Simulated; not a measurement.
All-electron atom: neutral thulium in [Xe] 4f13 6s2. All-electron calculation, scalar-relativistic Kohn-Sham, BLYP, spin-polarised, spherical densities, point nucleus; open shells are filled with parallel spins first (spin-orbit coupling, left out, can overturn this in heavy ions). Program: a radial shooting solver on a logarithmic mesh with Libxc functionals.

Radial electron density D(r) = 4 pi r^2 rho(r):

r (bohr)  D(r) (e/bohr)    spin D(r)
0.001012          5.786   0.00000304
0.001187          7.443   0.00000390
0.001393          9.534   0.00000499
0.001648          12.30   0.00000640
0.001934          15.58   0.00000807
0.002269          19.60    0.0000101
0.002685          24.73    0.0000126
0.00315           30.55    0.0000155
0.003697          37.33    0.0000187
0.004373          45.42    0.0000225
0.005132          53.90    0.0000262
0.006071          63.28    0.0000301
0.007124          72.17    0.0000335
0.008361          80.35    0.0000362
0.00989           87.35    0.0000381
0.01161           91.70    0.0000387
0.01362           93.26    0.0000385
0.01611           91.84    0.0000384
0.01891           88.37    0.0000395
0.02219           84.48    0.0000428
0.02625           82.48    0.0000476
0.0308            84.92    0.0000474
0.03614           92.70    0.0000294
0.04276           105.3   -0.0000269
0.05018           117.4    -0.000114
0.05888           124.3    -0.000142
0.06965           122.0     0.000271
0.08174           111.5      0.00206
0.09592           99.63      0.00733
0.1135            94.64       0.0212
0.1332            100.4       0.0500
0.1575            110.1        0.109
0.1848            110.4        0.207
0.2169            95.32        0.361
0.2566            70.84        0.586
0.3011            54.65        0.845
0.3534            53.33         1.11
0.418             60.49         1.31
0.4906            62.16         1.38
0.5757            53.43         1.31
0.681             38.52         1.12
0.7991            26.32        0.890
0.9378            18.87        0.652
1.109             14.47        0.427
1.302             11.17        0.255
1.528             7.861        0.133
1.807             4.769       0.0569
2.121             2.701       0.0214
2.489             1.549      0.00680
2.944             1.003      0.00137
3.455            0.7596    -0.000695
4.087            0.5648     -0.00170
4.796            0.3787     -0.00187
5.628            0.2144     -0.00148
6.658           0.09506    -0.000856
7.813           0.03471    -0.000390
9.169          0.009848    -0.000136
10.85          0.001938   -0.0000332
12.73         0.0002968  -0.00000624

D(r) has 4 maxima, at r = 0.0137, 0.0618, 0.172, 0.468 bohr, and minima at 0.0262, 0.112, 0.329 bohr, inside which lie 1.92, 11.07, 29.59 electrons.

Cost: the run behind this took 0.7 s on one thread (processor not recorded).
